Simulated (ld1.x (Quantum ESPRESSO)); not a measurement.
**Building the ultrasoft potential for La (Z = 57) (PBE, scalar-relativistic).**

The input file (ld1.x (Quantum ESPRESSO) 7.5):

```
&input
   title='La', zed=57., rel=1, dft='PBE', iswitch=3,
   config='[Xe] 4f0 5d1 6s1.75 6p0',
   nld=4, rlderiv=4.00, eminld=-4.0, emaxld=5.0, deld=0.02
 /
 &inputp
   pseudotype=3, tm=.true., lloc=-1, rcloc=0.90,
   nlcc=.false.,
   file_pseudopw='La.UPF', file_wfcaegen='ae.wfc', file_wfcncgen='nc.wfc', file_beta='beta', file_chi='chi', file_wfcusgen='us.wfc'
 /
8
6S  1  0   1.75   0.00  2.80  3.70  0.0
6S  1  0   0.00   1.60  2.80  3.70  0.0
5P  2  1   6.00   0.00  2.35  3.00  0.0
6P  3  1   0.00   0.00  2.35  3.00  0.0
5D  3  2   1.00   0.00  2.20  2.95  0.0
5D  3  2   0.00   2.00  2.20  2.95  0.0
4F  4  3   0.00   0.00  0.95  1.05  0.0
4F  4  3   0.00   0.05  0.95  1.05  0.0
 &test
   configts(1)='4f0 5p6 5d1 6s1.75 6p0'
 /
```

Command:

```bash
ld1.x < La.in > La.out
```

Output (shortened: banner, matrices, multipoles, cross overlaps and the repeated all-electron block are left out):

```
[... start of the log left out ...]
       Setting wfc to zero for this iteration
       (This warning will only be printed once per wavefunction)

       Zero norm: self consistency problem; state:  2 (l=  1, j=0.0)

       Warning: n=3, l=2 expected 0 nodes, found 1
       Setting wfc to zero for this iteration
       (This warning will only be printed once per wavefunction)

       Zero norm: self consistency problem; state:  3 (l=  2, j=0.0)
       Zero norm: self consistency problem; state:  4 (l=  0, j=0.0)
       Zero norm: self consistency problem; state:  4 (l=  0, j=0.0)
       Zero norm: self consistency problem; state:  4 (l=  0, j=0.0)
       Zero norm: self consistency problem; state:  4 (l=  0, j=0.0)
       Zero norm: self consistency problem; state:  4 (l=  0, j=0.0)
       Zero norm: self consistency problem; state:  4 (l=  0, j=0.0)
       Zero norm: self consistency problem; state:  4 (l=  0, j=0.0)
       Zero norm: self consistency problem; state:  4 (l=  0, j=0.0)
       Zero norm: self consistency problem; state:  4 (l=  0, j=0.0)
       Zero norm: self consistency problem; state:  4 (l=  0, j=0.0)
       Zero norm: self consistency problem; state:  4 (l=  0, j=0.0)
       Zero norm: self consistency problem; state:  4 (l=  0, j=0.0)
       Zero norm: self consistency problem; state:  4 (l=  0, j=0.0)
       Zero norm: self consistency problem; state:  4 (l=  0, j=0.0)
       Zero norm: self consistency problem; state:  4 (l=  0, j=0.0)
       Zero norm: self consistency problem; state:  4 (l=  0, j=0.0)
       Zero norm: self consistency problem; state:  4 (l=  0, j=0.0)
       Zero norm: self consistency problem; state:  4 (l=  0, j=0.0)
       Zero norm: self consistency problem; state:  4 (l=  0, j=0.0)

 %%%%%%%%%%%%%%%%%%%%%%%%%%%%%%%%%%%%%%%%%%%%%%%%%%%%%%%%%%%%%%%%%%%%%%%%%%%%%%
     Error in routine run_pseudo (1):
     Errors in PS-KS equation
 %%%%%%%%%%%%%%%%%%%%%%%%%%%%%%%%%%%%%%%%%%%%%%%%%%%%%%%%%%%%%%%%%%%%%%%%%%%%%%

     stopping ...
```

The run stopped because the pseudo-atom solver did not find the valence states with the expected number of nodes, which is the usual sign of a ghost state.

The run took about 0.65 s on one core of a shared server CPU.
